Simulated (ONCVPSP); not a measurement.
## Hf (Z = 72) ONCV: all-electron and pseudo phase curves

ONCVPSP 4.0.1 input, shortened (lines: element, Z, core and valence counts, functional; n l f; lmax; l rc ep ncon nbas qcut; lloc lpopt rc5 dvloc0; l nproj debl; icmod fcfact rcfact), PBE, scalar-relativistic:

```
  Hf 72.00   12    2        4      upf
    1    0    2.00
    2    0    2.00
    2    1    6.00
    3    0    2.00
    3    1    6.00
    3    2   10.00
    4    0    2.00
    4    1    6.00
    4    2   10.00
    4    3   14.00
    5    0    2.00
    5    1    6.00
    5    2    2.00
    6    0    2.00
    2
    0    2.80    0.00    4    7    1.90
    1    2.60    0.02    4    8    3.30
    2    2.40    0.00    4    9    7.40
    4    2    2.40    0.00
    0    2    1.80
    1    2    2.10
    2    2    2.70
    3    5.00    1.40
```

The phase is arctan(r·R′/R) of the radial function R(r), unwrapped; energies in Ha, scanned from -2 to 5 Ha. A pole is an energy at which the radial function vanishes at the test radius. The pseudo phase is shifted by a multiple of π to meet the all-electron one at the reference energy, and phase errors are pseudo minus all-electron; the curves can meet again beyond the range given. Levels narrower than the energy grid can be missing from the lists of poles.

Problem. For each channel, where are the poles, and over which energies does the pseudopotential scatter like the atom?

Solution.

| channel | radius (bohr) | reference energy (Ha) | poles, all-electron | poles, pseudo | unbroken range about the reference energy with phases within 0.05 rad | phase error 1 Ha above the reference energy (rad) |
| --- | --- | --- | --- | --- | --- | --- |
| s | 2.84 | -0.19 | 0.91, 4.96 | 0.91, 2.31 | below 2.1 | -0.002 |
| p | 2.64 | 0.02 | -1.24, 2.13 | -0.70, 2.13 | -0.5 to 3.6 | +0.005 |
| d | 2.43 | -0.10 | 0.47, 4.46 | 0.47, 4.47 | the whole range | +0.001 |

Note: ghosts flagged at negative energy: p at -20.1 eV; GHOST(+) flagged for s at 63.0 eV. A true bound ghost makes a file unfit for plane-wave use.

Phases in the s channel:

```tsv
E (Ha)	all-electron	pseudo
-1.98	1.329	1.319
-1.80	1.307	1.299
-1.62	1.280	1.274
-1.44	1.247	1.241
-1.26	1.202	1.197
-1.08	1.139	1.134
-0.90	1.041	1.036
-0.72	0.872	0.867
-0.54	0.539	0.534
-0.36	-0.099	-0.100
-0.18	-0.759	-0.759
0.00	-1.115	-1.116
0.18	-1.296	-1.297
0.36	-1.401	-1.403
0.54	-1.472	-1.474
0.72	-1.525	-1.526
0.90	-1.568	-1.569
1.08	-1.606	-1.607
1.26	-1.643	-1.644
1.44	-1.682	-1.682
1.62	-1.727	-1.727
1.80	-1.786	-1.788
1.98	-1.871	-1.889
2.16	-2.017	-2.268
2.34	-2.326	-4.849
2.52	-3.064	-5.241
2.70	-3.877	-5.880
2.88	-4.233	-6.822
3.06	-4.392	-7.289
3.24	-4.480	-7.485
3.42	-4.535	-7.588
3.60	-4.575	-7.651
3.78	-4.604	-7.695
3.96	-4.628	-7.728
4.14	-4.647	-7.753
4.32	-4.664	-7.775
4.50	-4.679	-7.793
4.68	-4.693	-7.809
4.86	-4.705	-7.824
```

Cost: the ONCVPSP run behind this took 5 s of wall time on one thread (processor not recorded).
